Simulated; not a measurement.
Reactions of C3H10Si2, SMILES `[SiH3]C=CC[SiH3]`.

Isolated molecules relaxed with PBE0-D4/def2-TZVP; ΔE leaves out vibrations. CCSD(T)/CBS adds triple-zeta CCSD(T) − MP2 to the extrapolated MP2 energy (def2 sets, frozen cores). This one scheme is used for every species. Double bonds are as drawn, so ΔE can hold a change between cis and trans. Functionals use def2-TZVPP. def2 core potentials past Kr. For Br, Ga, I, Se outer-core shells are correlated without core-valence functions, which leaves a few kJ/mol of doubt a bond. Scalar relativity is left out up to krypton. One conformer a species, not always the lowest.

```csv
reaction,CCSD(T)/CBS(def2) (kcal/mol)
`[SiH3]/C=C/C[SiH3]` + `C=C(S)Cl` → `C=C([SiH3])S` + `[SiH3]C/C=C/Cl`,-0.4
`[SiH3]/C=C/C[SiH3]` + `[OH][Ga]([Cl])[Cl]` → `[SiH3][O][Ga]([Cl])[Cl]` + `C=CC[SiH3]`,-22.4
`[SiH3]/C=C/C[SiH3]` + `FC(F)Cl` → `FC(F)([SiH3])Cl` + `C=CC[SiH3]`,6.9
`[SiH3]/C=C/C[SiH3]` + `OC(O)=S` → `OC(=S)OC[SiH3]` + `C=C[SiH3]`,?
`[SiH3]/C=C/C[SiH3]` + HI → `[SiH3]/C=C/I` + `C[SiH3]`,?
`[SiH3]/C=C/C[SiH3]` + `CCBNC` → `CCBN[SiH3]` + `CC/C=C/[SiH3]`,-17.2
`[SiH3]/C=C/C[SiH3]` + `O=C[SiH]([SiH3])Cl` → `O=C[SiH]([SiH3])[SiH3]` + `[SiH3]/C=C\CCl`,?
`[SiH3]/C=C/C[SiH3]` + HBr → `[SiH3]/C=C/Br` + `C[SiH3]`,3.3
`[SiH3]/C=C/C[SiH3]` + `CO[SiH](F)[SeH]` → `F[SiH]([SeH])O[SiH3]` + `C/C=C\C[SiH3]`,-39.3
`[SiH3]/C=C/C[SiH3]` + `FC(F)[SiH2][SiH3]` → `FC([SiH3])[SiH2][SiH3]` + `FC/C=C/[SiH3]`,8.4
```

(1) Fill in the missing values. (Best estimate.)

Largest T1 diagnostic: 0.016, for `OC(O)=S`.

## Answers

(1) Computed: `[SiH3]/C=C/C[SiH3]` + `OC(O)=S` → `OC(=S)OC[SiH3]` + `C=C[SiH3]`: +17.7 kcal/mol; `[SiH3]/C=C/C[SiH3]` + HI → `[SiH3]/C=C/I` + `C[SiH3]`: +0.8 kcal/mol; `[SiH3]/C=C/C[SiH3]` + `O=C[SiH]([SiH3])Cl` → `O=C[SiH]([SiH3])[SiH3]` + `[SiH3]/C=C\CCl`: +35.9 kcal/mol.

Wall-clock times of runs on species here (2 to 15 atoms): PBE0-D4/def2-TZVPP single point (29 runs), 0.35 to 6 s each on 2 to 4 threads, plus one NVIDIA H100 GPU for 2 of the runs; PBE0-D4/def2-TZVP vibrational analysis (15 runs), 3.5 s to 3.3 min each on 2 to 4 threads. They ran on various AMD EPYC, Arm Neoverse and Intel Xeon processors (where recorded). Some hosts and some GPUs were shared, and the program was a development build.
